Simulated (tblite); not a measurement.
All values are computed: GFN2-xTB (tblite) harmonic vibrations without scaling, gas phase. Against measured fundamentals such values can be off by several per cent, at times by over 20. Modes of hydrogen on boron and phosphorus can be 10 to 20 % off. One conformer each. Thermal functions are those of the rigid rotor and harmonic oscillator, without mixing of conformers.

Problem. Order these by their heat capacity Cp at 200 K, highest first (J/(mol K)).
A. `[BH3-][N+](C)(C)CB(Cl)Cl`
B. `S=[PH](C)C`
C. `C(=C)[C@H](C)[NH2+]C`
D. `C=C/C=C(\C)c1ccco1`
E. `[H]/P=P\COC`

Solution. A (121.7), D (116.6), C (95.2), E (81.6), B (77.3).

| SMILES | atoms | mass (u) | symmetry number | modes under 300 cm⁻¹ | ZPE (kJ/mol) | S translation (J/(mol K)) | S rotation | S vibration | S | Cp |
| --- | --- | --- | --- | --- | --- | --- | --- | --- | --- | --- |
| [BH3-][N+](C)(C)CB(Cl)Cl | 19 | 153.05 | 1 | 6 | 387.7 | 163.3 | 119.9 | 63.1 | 346.3 | 121.7 |
| C=C/C=C(\C)c1ccco1 | 20 | 134.07 | 1 | 7 | 421.0 | 161.6 | 119.6 | 75.1 | 356.3 | 116.6 |
| C=C[C@H](C)[NH2+]C | 18 | 86.10 | 1 | 5 | 428.5 | 156.1 | 108.4 | 58.5 | 323.0 | 95.2 |
| [H]/P=P\COC | 11 | 107.99 | 1 | 4 | 204.9 | 158.9 | 109.2 | 41.1 | 309.2 | 81.6 |
| C[PH](C)=S | 11 | 94.00 | 1 | 5 | 219.6 | 157.2 | 104.7 | 32.9 | 294.8 | 77.3 |

Entropies and Cp are for 200 K and 1 bar.

Run times: 3 of the runs behind this (GFN2-xTB harmonic vibrations; inputs of 11 to 19 atoms) took 0.19 to 3 s of wall time each, on one thread of various Arm Neoverse and Intel Xeon processors. The hosts were shared, so the times are rough.
